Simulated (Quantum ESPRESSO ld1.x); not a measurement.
The polonium ion Po+, configuration [Hg] 6p1 7s2 (not the ground configuration). Calculated with ld1.x of Quantum ESPRESSO 7.5: scalar-relativistic Kohn-Sham, exchange-only LDA, spin-polarised, spherical densities, point nucleus; open shells are filled with parallel spins first.

Normalised radial functions P(r) = r R(r), r in bohr:

r          7s down
0.0009655   0.0159
0.00134     0.0198
0.001846    0.0242
0.002542    0.0289
0.003501    0.0334
0.004821    0.0369
0.006692    0.0378
0.009216    0.0337
0.01269     0.0224
0.01748     0.0022
0.02426    -0.0258
0.03341    -0.0509
0.04601    -0.0564
0.06337    -0.0249
0.08726     0.0379
0.1211      0.0819
0.1668      0.0374
0.2297     -0.0743
0.3164     -0.1082
0.4392      0.0294
0.6048      0.1678
0.8329      0.0817
1.147      -0.1691
1.58       -0.2792
2.193      -0.0605
3.02        0.3186
4.159       0.5400
5.727       0.4398
7.95        0.1846
10.95       0.0381
15.08       0.0033

7s down: eigenvalue -6.925 eV, 6 radial nodes at r = 0.0180, 0.0727, 0.187, 0.417, 0.930, 2.31 bohr, <r> = 4.81 bohr, 90 % of the charge inside 6.82 bohr.

Timing: the calculation behind this took 1.4 s of wall time on one thread of Intel Xeon at 2.6 GHz. The host was shared with other jobs, which can slow a run.
